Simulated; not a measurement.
Reactions of C3H8N2 (`CN=CCN`).

Computed with an electronic-structure code on PBE0-D4/def2-TZVP structures; ΔE is electronic, products minus reactants. CBS: MP2 limit from def2 TZ/QZ plus the TZ coupled-cluster correction, frozen cores. This one scheme is used for every species. Double bonds are as drawn, so ΔE can hold a change between cis and trans. DFT in def2-TZVPP. def2 core potentials past Kr. For Br, Sb, Se outer-core shells are correlated without core-valence functions, which leaves a few kJ/mol of doubt a bond. Scalar relativity is left out up to krypton. One conformer a species, not always the lowest.

```csv
reaction,CCSD(T)/CBS(def2) (kJ/mol)
`C/N=C\CN` + `[CH3][SbH2]` → `[CH3][SbH][CH2]N` + `C=NC`,-8
`C/N=C\CN` + `CC[NH][AlH2]` → `CC(C)[NH][AlH2]` + `N=CCN`,-50
`C/N=C\CN` + `PS` → `NCSP` + `C=NC`,?
`C/N=C\CN` + `[AlH2][SeH]` → `C/N=C\[Se][AlH2]` + CH₃NH₂,3
`C/N=C\CN` + `C[SeH]` → `C/N=C\[Se]C` + CH₃NH₂,-18
`C/N=C\CN` + `O[Si](O)([SiH3])Br` → `CO[Si](O)([SiH3])Br` + `N=CCN`,?
```

Fill in the missing values. (Best estimate.)

The calculation gave: `C/N=C\CN` + `PS` → `NCSP` + `C=NC`: -3.0 kJ/mol; `C/N=C\CN` + `O[Si](O)([SiH3])Br` → `CO[Si](O)([SiH3])Br` + `N=CCN`: +15.3 kJ/mol.

Largest T1 diagnostic: 0.013, for `[CH3][SbH2]`.

Wall times of runs on species here: CCSD(T)/def2-TZVPP single point (16 runs), 4.2 s to 17 min each. They ran on 2 to 4 threads of various AMD EPYC, Arm Neoverse and Intel Xeon processors (where recorded), plus one NVIDIA H100 GPU for one of the runs. Some shared hosts and GPUs; development build.
